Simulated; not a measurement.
The gradient vanishes at this geometry of [SbCl4]+ (point group Td).

```xyz
5

Sb     0.0000     0.0000     0.0000
Cl     1.8230    -0.6179    -1.1962
Cl     0.6208     0.4904     2.1236
Cl    -0.9446     1.8268    -0.9519
Cl    -1.4990    -1.6994     0.0245
```
Charge +1, spin multiplicity 1.

Q: A frequency calculation with PBE/def2-TZVP with def2 ECPs, restricted as run follows. What does it show?

A: Minimum. Modes (cm⁻¹): 99, 99, 128, 128, 128, 367, 418, 418, 418.
